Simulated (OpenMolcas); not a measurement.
The standard entropy of SiCNCl2 (SMILES N#C[Si](Cl)Cl) from a frequency calculation

A doublet with charge 0, relaxed at UHF/6-31G* (Cartesian functions) (OpenMolcas 26.06):

```xyz
5

N     1.1955   -1.3171    1.4972
C     0.6934   -0.7222    0.6660
Si   -0.0170    0.1806   -0.7835
Cl   -1.9608   -0.3965   -0.9989
Cl    0.1388    2.1814   -0.4222
```

Harmonic wavenumbers in cm⁻¹: 123, 165, 201, 387, 393, 533, 646, 671, 2490.

Masses in u: N 14.007, C 12.011, Si 28.085, Cl 35.45. Take T = 298.15 K, p = 1 bar, R = 8.3145 J/(mol K), kT/hc = 207.22 cm⁻¹, rigid rotor and harmonic oscillator.

Question: Compute the standard molar entropy.

Answer: 
1. Translation (Sackur–Tetrode): S = R[3/2 ln M + 5/2 ln T − 1.1517] with M = 125.003 gives 169.1 J/(mol K).
2. Rotation: principal moments 213.257, 220.888, 411.282 u Å² give A, B, C = 0.079, 0.0763, 0.041 cm⁻¹; the symmetry number is σ = 1; q = (√π/σ)√((kT/hc)³/ABC) = 336322; S = R(ln q + 3/2) = 118.3.
3. Vibration: with u = ν̃/207.22, each mode gives R[u/(eᵘ − 1) − ln(1 − e⁻ᵘ)]; the sum is 45.9, most from 123 cm⁻¹ (12.8), 165 cm⁻¹ (10.4), 201 cm⁻¹ (8.9).
4. Spin: R ln 2 = 5.8.
5. Sum: 169.1 + 118.3 + 45.9 + 5.8 = 339.1 J/(mol K).

No measured value is set beside it here. Where a soft mode is a torsion, a harmonic oscillator describes it poorly. Unscaled Hartree–Fock wavenumbers run high.

The OpenMolcas run behind this (5 atoms in its input) took 3.9 min of wall time on one thread of Arm Neoverse V2. The command was `pymolcas job.inp > job.log`. The host was shared with other jobs.
